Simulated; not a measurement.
## Ligand exchange: BH(CH3)2 + Ga(CH3)(NH2)2 → BH(CH3)(NH2) + Ga(CH3)2(NH2)

Species: BH(CH3)2, singlet; Ga(CH3)(NH2)2, singlet; BH(CH3)(NH2), singlet; Ga(CH3)2(NH2), singlet. The partners trade CH3 for NH2: B–CH3 and Ga–NH2 bonds give way to B–NH2 and Ga–CH3.

Shapes, held fixed at every level: PBE0-D4/def2-TZVP. Programs: an electronic-structure code. Electronic energies: no zero-point or thermal term.

| level | kind | ΔE (kJ/mol) | less CCSD(T)/def2-TZVPP |
| --- | --- | --- | --- |
| B3LYP-D4/def2-TZVPP | global hybrid | -92.3 | -1.3 |
| BHLYP-D4/def2-TZVPP | global hybrid | -88.3 | +2.7 |
| PBE0-D4/def2-TZVPP | global hybrid | -92.5 | -1.5 |
| wB97X-V/def2-TZVPP | range-separated hybrid | -87.1 | +3.9 |
| B2PLYP/def2-TZVPP | double hybrid | -91.3 | -0.3 |
| MP2/def2-SVP | perturbation theory | -100.0 | -9.0 |
| CCSD/def2-SVP | coupled cluster or CI | -98.7 | -7.7 |
| CCSD(T)/def2-TZVPP | coupled cluster or CI | -91.0 | 0.0 |

The highest level, CCSD(T)/def2-TZVPP, gives ΔE = -91.0 kJ/mol; the levels span -100.0 to -87.1. The column of differences is taken from that level and isn't an error. No measured value is set beside it here. Relativity is left out for Ga unless named. Correlated rows may include outer-core shells of Ga, which these sets cover unevenly.

Cost: 31 timed runs behind this (inputs of 9 to 12 atoms) needed 1.4 s to 3.8 min of wall time each (median 4.4 s), on 2 to 4 threads (processor not recorded). For example: PBE0-D4/def2-TZVPP single point (4 runs), 1.8 to 3.1 s each; PBE0-D4/def2-TZVP vibrational analysis (3 runs), 65 s to 3 min each. The times give a sense of scale, and aren't a controlled comparison. The program was a development build.
